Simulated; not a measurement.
Reactions of CH$_{5}$BO$_{2}$S, SMILES `COB(O)S`.

Calculated with an electronic-structure code (gas phase, PBE0-D4/def2-TZVP geometries, no zero-point term in ΔE). CBS: MP2 limit from def2 TZ/QZ plus the TZ coupled-cluster correction, frozen cores. Small cases extrapolate CCSD(T) itself. DFT in def2-TZVPP. B3LYP here is the variant with VWN-RPA as its local correlation; programs differ in this. No spin–orbit coupling; open shells (•) take unrestricted orbitals. For Br outer-core shells are correlated without core-valence functions, which leaves a few kJ/mol of doubt a bond. Scalar relativity is left out up to krypton. Each species was taken in one conformer, which may not be the lowest.

| reaction | CCSD(T)/CBS(def2) (kcal/mol) |
| --- | --- |
| `COB(O)S` + H₂ → `OBS` + CH₃OH | 25.5 |
| `COB(O)S` + HCl → `OB(S)Cl` + CH₃OH | ? |
| `COB(O)S` + HBr → `COB(S)Br` + H₂O | 9.8 |
| `COB(O)S` → `CO[B]O`• + `[SH]`• | 109.2 |
| `COB(O)S` → `O[B]S`• + `C[O]`• | ? |
| `COB(O)S` + CH₃OH → `COB(S)OC` + H₂O | -1.7 |
| `COB(O)S` + H–F → `COB(F)S` + H₂O | -2.9 |
| `COB(O)S` + `CBOC=O` → `O=COB(O)S` + `CBOC` | -4.0 |
| `COB(O)S` + HCl → `COB(S)Cl` + H₂O | 8.2 |
| `COB(O)S` + `N[SiH](S)Cl` → `CN[SiH](S)Cl` + `OB(O)S` | ? |

Question: Fill in the missing values. (Estimate.)

Answer: The calculation gave: `COB(O)S` + HCl → `OB(S)Cl` + CH₃OH: +10.3 kcal/mol; `COB(O)S` → `O[B]S`• + `C[O]`•: +140.0 kcal/mol; `COB(O)S` + `N[SiH](S)Cl` → `CN[SiH](S)Cl` + `OB(O)S`: -2.2 kcal/mol.

Largest T1 diagnostic: 0.019, for `C[O]`•.

Extrapolated directly: `COB(O)S` → `CO[B]O`• + `[SH]`•; `COB(O)S` + H–F → `COB(F)S` + H₂O; `COB(O)S` + HCl → `COB(S)Cl` + H₂O.

Wall-clock times of runs on species here (2 to 13 atoms): PBE0-D4/def2-TZVPP single point (23 runs), 0.05 to 4.3 s each on 2 to 4 threads, plus one NVIDIA H100 GPU for one of the runs; PBE0-D4/def2-TZVP vibrational analysis (16 runs), 0.15 s to 3 min each on 2 to 4 threads. They ran on various AMD EPYC, Arm Neoverse and Intel Xeon processors (where recorded). Some hosts and some GPUs were shared, and the program was a development build.
